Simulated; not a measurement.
Reactions of C₂H₈BNO, SMILES `COB(C)N`.

Calculated with an electronic-structure code (gas phase, PBE0-D4/def2-TZVP geometries, no zero-point term in ΔE). CBS: MP2 limit from def2 TZ/QZ plus the TZ coupled-cluster correction, frozen cores. This one scheme is used for every species. DFT in def2-TZVPP. def2 core potentials past Kr. For Sn outer-core shells are correlated without core-valence functions, which leaves a few kJ/mol of doubt a bond. Each species was taken in one conformer, which may not be the lowest.

```tsv
reaction	MP2/CBS(def2) (kJ/mol)	HF/CBS(def2) (kJ/mol)	r2SCAN-D4 (kJ/mol)	ωB97M-V (kJ/mol)
`COB(C)N` + `NC(F)(F)S` → `COB(C)S` + `NC(N)(F)F`	-17	-17	-16	-14
`COB(C)N` + CH₃NH₂ → `CNB(C)N` + CH₃OH	23	34	27	27
`COB(C)N` + `C[O][Al]([F])[O]C` → `COB(N)OC` + `C[O][Al]([CH3])[F]`	5	4	-1	-3
`COB(C)N` → `CB(O)CN`	97	110	100	98
`COB(C)N` + H₂S → `COB(C)S` + NH₃	24	45	27	33
`COB(C)N` + `CC=O` → `CBN` + `COCC=O`	202	197	198	195
`COB(C)N` → `BNC(C)O`	176	182	180	176
`COB(C)N` → `CNB(C)O`	-17	-8	-13	-13
`COB(C)N` + H–F → `COB(C)F` + NH₃	-35	-57	-47	-44
`COB(C)N` + `C[O][Sn][S]C` → `CSB(C)N` + `C[O][Sn][O]C`	67	82	72	72
```

Give the CCSD(T)/CBS values in the same order. (Best estimate.)

The calculation gave: -15, 25, 2, 97, 28, 196, 173, -16, -39, 71 kJ/mol.

Largest T1 diagnostic: 0.017, for `C[O][Sn][O]C`.

Wall times of runs on species here: CCSD(T)/def2-TZVPP single point (23 runs), 0.25 s to 4.3 min each. They ran on 2 to 8 threads of various AMD EPYC, Arm Neoverse and Intel Xeon processors (where recorded), plus one NVIDIA H100 GPU for one of the runs. Some shared hosts and GPUs; development build.
